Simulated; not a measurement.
CH7FOSi2 can be A, `FC([SiH3])O[SiH3]`, or B, `O[SiH](F)C[SiH3]`.

Gas-phase electronic energies from the program, PBE0-D4/def2-TZVP geometries. CBS: MP2 limit from def2 TZ/QZ plus the TZ coupled-cluster correction, frozen cores. Functionals use def2-TZVPP. B3LYP here is the variant with VWN-RPA as its local correlation; programs differ in this. One conformer a species, not always the lowest.

A:

Z-matrix (Å, degrees):
```
C
Si 1 1.913
O 1 1.380 2 109.3
F 1 1.395 2 109.0 3 -119.6
H 1 1.100 2 113.1 3 123.8
H 2 1.485 1 108.3 3 -62.7
H 2 1.485 1 108.9 3 178.0
H 2 1.482 1 108.5 3 57.5
Si 3 1.663 1 123.6 2 178.3
H 9 1.480 3 105.6 1 -159.0
H 9 1.488 3 108.8 1 -39.8
H 9 1.482 3 111.6 1 81.3
```

B:

Z-matrix (Å, degrees):
```
Si
F 1 1.601
C 1 1.851 2 107.0
O 1 1.633 2 109.6 3 -123.6
H 1 1.476 2 108.0 3 122.1
Si 3 1.878 1 115.4 2 57.8
H 3 1.096 1 107.9 2 179.4
H 3 1.096 1 109.4 2 -64.5
H 4 0.958 1 119.2 2 67.4
H 6 1.487 3 110.1 1 52.3
H 6 1.485 3 110.4 1 -67.8
H 6 1.487 3 110.3 1 171.9
```

Which is lower in electronic energy at CCSD(T)/CBS, and by how much? (Estimate.)

Computed: B, by 83.2 kcal/mol.

Give E(B) − E(A) in kcal/mol with r2SCAN-D4, PBE-D4, CCSD(T)/def2-TZVPP, B3LYP-D4, PBE0-D4, HF/def2-TZVPP, ωB97M-V. (Best estimate.)

The program gave: r2SCAN-D4 -81.0, PBE-D4 -76.9, CCSD(T)/def2-TZVPP -81.3, B3LYP-D4 -78.0, PBE0-D4 -79.8, HF/def2-TZVPP -78.7, ωB97M-V -80.7. None reverses the order clearly.

Largest T1 diagnostic: 0.012.

From PBE to PBE0 (25 % exact exchange), in def2-TZVPP and without D4, E(B) − E(A) moves by −3.0 kcal/mol. In def2-TZVPP, CCSD(T) changes the Hartree–Fock value by −2.6 kcal/mol (the triples alone add +0.3 kcal/mol) and MP2 changes it by −6.9 kcal/mol.

Wall times of runs on species here (12 atoms): PBE-D4/def2-TZVPP single point (2 runs), 3 to 4.1 s each; PBE0-D4/def2-TZVPP single point (2 runs), 3.6 to 5.5 s each; r2SCAN-D4/def2-TZVPP single point (2 runs), 6 to 7.5 s each; wB97M-V/def2-TZVPP single point (2 runs), 14 to 21 s each; PBE0-D4/def2-TZVP relaxation (2 runs), 47 to 72 s each; CCSD(T)/def2-TZVPP single point (2 runs), 4.1 to 4.8 min each. They ran on 4 threads of Arm Neoverse V1. The hosts were shared, so the times are rough. The program was a development build.
